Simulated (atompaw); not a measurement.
## Reading a pseudo-wave (Th)

Columns: radius, all-electron u(r) and pseudo u(r) of the 7s shell (level -7.07 eV) of thorium in the configuration [Xe] 4f14 5d10 5f0 6s2 6p6 6d2 7s1.5 7p0; LDA (PW92), scalar-relativistic, PAW (atompaw) scheme, atompaw 4.2.0.5.

```json
{"r (bohr)": "0.115", "all-electron": "0.0970", "pseudo": "-0.0466"}
{"r (bohr)": "0.231", "all-electron": "-0.1227", "pseudo": "-0.0917"}
{"r (bohr)": "0.346", "all-electron": "-0.0415", "pseudo": "-0.1326"}
{"r (bohr)": "0.462", "all-electron": "0.1436", "pseudo": "-0.1683"}
{"r (bohr)": "0.577", "all-electron": "0.1932", "pseudo": "-0.1968"}
{"r (bohr)": "0.692", "all-electron": "0.1140", "pseudo": "-0.2169"}
{"r (bohr)": "0.808", "all-electron": "-0.0217", "pseudo": "-0.2279"}
{"r (bohr)": "0.923", "all-electron": "-0.1517", "pseudo": "-0.2288"}
{"r (bohr)": "1.038", "all-electron": "-0.2458", "pseudo": "-0.2194"}
{"r (bohr)": "1.154", "all-electron": "-0.2946", "pseudo": "-0.1996"}
{"r (bohr)": "1.269", "all-electron": "-0.2999", "pseudo": "-0.1701"}
{"r (bohr)": "1.385", "all-electron": "-0.2698", "pseudo": "-0.1311"}
{"r (bohr)": "1.500", "all-electron": "-0.2142", "pseudo": "-0.0844"}
{"r (bohr)": "1.615", "all-electron": "-0.1419", "pseudo": "-0.0310"}
{"r (bohr)": "1.731", "all-electron": "-0.0596", "pseudo": "0.0282"}
{"r (bohr)": "1.846", "all-electron": "0.0252", "pseudo": "0.0903"}
{"r (bohr)": "1.962", "all-electron": "0.1098", "pseudo": "0.1546"}
{"r (bohr)": "2.077", "all-electron": "0.1896", "pseudo": "0.2182"}
{"r (bohr)": "2.192", "all-electron": "0.2632", "pseudo": "0.2800"}
{"r (bohr)": "2.308", "all-electron": "0.3300", "pseudo": "0.3388"}
{"r (bohr)": "2.423", "all-electron": "0.3883", "pseudo": "0.3923"}
{"r (bohr)": "2.538", "all-electron": "0.4385", "pseudo": "0.4400"}
{"r (bohr)": "2.654", "all-electron": "0.4812", "pseudo": "0.4816"}
{"r (bohr)": "2.769", "all-electron": "0.5159", "pseudo": "0.5160"}
{"r (bohr)": "2.885", "all-electron": "0.5438", "pseudo": "0.5438"}
{"r (bohr)": "3.000", "all-electron": "0.5650", "pseudo": "0.5650"}
```

How many radial nodes do the two functions have?

The all-electron 7s function has n − l − 1 = 6 (the table is too coarse to show those close to the nucleus); the pseudo-wave has 1, since 1 lower shell of the same l stays in the valence.

Is the pseudo-wave norm-conserving?

No, it belongs to a PAW set: the norm inside the radius is not constrained, and the difference is carried by the augmentation charge.

Timing: the atompaw run behind this took 20 s (wall time) on one thread (processor not recorded).
